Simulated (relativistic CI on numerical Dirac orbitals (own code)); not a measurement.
Radial Dirac CI calculation of Hg³³⁺: levels, rates and radial parameters.

Command:

```sh
python run_levels.py task.json out
```

Input:

```
atom Hg  Z=80  charge=33  electrons=47
nucleus A=202  rms_radius_fm=5.4648
hamiltonian dirac-coulomb  breit=on  qed=on  c_scale=1
orbitals kli  potential=per-configuration
slater_scale 1
correlation none
mixing on
configurations
  [Kr] 4d10 4f
  [Kr] 4d9 4f2
  [Kr] 4d10 5s
  [Kr] 4d8 4f3
  [Ar] 3d10 4s2 4p5 4d10 4f2
  [Kr] 4d10 5p
  [Kr] 4d10 5d
  [Ar] 3d10 4s 4p6 4d10 4f2
  [Ar] 3d10 4s2 4p4 4d10 4f3
  [Kr] 4d9 4f 5s
  [Kr] 4d9 5s2
  [Kr] 4d10 5f
  [Kr] 4d8 4f2 5s
  [Kr] 4d9 4f 5p
  [Ar] 3d10 4s2 4p5 4d9 4f3
  [Kr] 4d9 5s 5p
  [Kr] 4d8 4f2 5p
  [Kr] 4d10 5g
  [Kr] 4d10 6s
  [Ar] 3d10 4p6 4d10 4f3
  [Kr] 4d9 5p2
  [Kr] 4d10 6p
  [Kr] 4d9 4f 5d
  [Kr] 4d9 5s 5d
  [Kr] 4d8 4f2 5d
  [Kr] 4d8 4f 5s2
  [Ar] 3d10 4s2 4p5 4d10 5s2
  [Ar] 3d10 4s 4p6 4d9 4f3
  [Kr] 4d10 6d
  [Ar] 3d10 4s2 4p5 4d10 4f 5s
  [Ar] 3d10 4s2 4p5 4d9 4f2 5s
  [Kr] 4d9 5p 5d
  [Kr] 4d9 4f 5f
  [Kr] 4d8 4f 5s 5p
  [Ar] 3d10 4s2 4p5 4d10 5s 5p
  [Kr] 4d10 6f
  [Ar] 3d10 4s2 4p5 4d9 4f2 5p
  [Ar] 3d10 4s2 4p5 4d10 4f 5p
  [Kr] 4d9 5d2
  [Kr] 4d10 7s
end
```

Hardware: one thread of Intel Xeon 6975P-C, on a shared host. Rates were computed among at most 60 levels.

(1) How large is the problem, and how long does it take?

## Answers

(1) 19898 determinants at the lowest M give 19898 levels; 306 SCF iterations in all; about 47 s of CPU and 1.4 GiB at the peak.
